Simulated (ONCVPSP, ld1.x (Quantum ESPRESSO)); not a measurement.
## Pseudopotentials across the periodic table

Generated with ld1.x 7.5 (TM, RRKJ, ultrasoft, PAW), atompaw 4.2 or ONCVPSP 4.0.1. The cutoff is in Ry: for ld1.x and atompaw files where the sum of valence levels is converged to 10 mRy in a Bessel basis, for ONCV files where the hardest occupied wave has 1 mHa per electron of residual kinetic energy. The error is the largest all-electron minus pseudo excitation energy over each file’s own four to seven test configurations (ionisations up to +4, promotions, holes and added fractions of an electron), all of which were solved. The labels leave out finer settings (local radius, basis sizes, second energies), which also bear on the numbers. Spin-polarised tests are not counted. The rows are a selection from randomly drawn settings: files with unsolved tests, undetermined cutoffs or missed reference levels are left out.

A true bound ghost makes a file unfit for plane-wave use even where its test errors are small: the radial tests pick states by their node count and pass the ghost by.

```csv
element,potential,cutoff (Ry),largest error (meV),bound ghosts
Be,"ONCV, PBE, scalar-relativistic, rc 1.35/3.40 (sp), local smoothed, core correction yes, reference 2s1 2p1, qcut 6/4.4, projectors 1/3",17,+34,none
Rb,"ONCV, LDA (Perdew-Wang 92), fully relativistic, rc 1.95/2.10/1.95 (spd), local smoothed, core correction yes, reference 4s2 4p6 5s1, qcut 6.8/5.4/5.4, projectors 2/1/2",29,+16,none
Sr,"ONCV, PBEsol, scalar-relativistic, rc 2.55/2.10/2.10 (spd), local d, core correction no, reference 4s2 4p6 5s2, qcut 3.7/6.5/4.5, projectors 2/2/0",15,-7.5,none
Ta,"ONCV, LDA (Perdew-Zunger), scalar-relativistic, rc 2.95/1.50/2.95 (spd), local smoothed, core correction yes, reference 5p6 5d3 6s2, qcut 2.5/5.8/5.4, projectors 2/2/2",30,-21,s
Re,"ONCV, Wu-Cohen, non-relativistic, rc 2.05/1.30/2.10/0.85 (spdf), local smoothed, core correction no, reference 4f14 5s2 5p6 5d5 6s1.5, qcut 7.7/5.2/8.1/21.4, projectors 2/2/2/1",383,-378,s
Cm,"TM semilocal, PBEsol, scalar-relativistic, rc 3.30/4.44/3.74/1.98 (spdf), local f, core correction yes, reference 5f6 6d2 7s2 7p0",90,-1914,none
Es,"ONCV, revPBE, scalar-relativistic, rc 2.35/2.15/2.10/1.45 (spdf), local smoothed, core correction yes, reference 5f11 6s2 6p6 7s0.5, qcut 5.9/6.8/5.1/12.7, projectors 2/2/2/2",118,-45,s
```

Fill in the row for Zn: ONCV, PBE, scalar-relativistic, rc 1.05/0.65/1.20 (spd), local smoothed, core correction no, reference 3s2 3p6 3d10 4s2, qcut 14.9/11.8/12.8, projectors 2/2/2.

cutoff 310 Ry, largest error +5.3 meV, bound ghosts: none.

Fill in the row for B: TM, PBE, scalar-relativistic, rc 1.10/2.95/2.25 (spd), local s, core correction yes, reference 2s2 2p0.5.

cutoff 21 Ry, largest error +164 meV, bound ghosts: none.

Cost: 9 timed runs behind this took 1.8 to 8.2 s of wall time each (median 4.7 s), on one thread (processor not recorded).
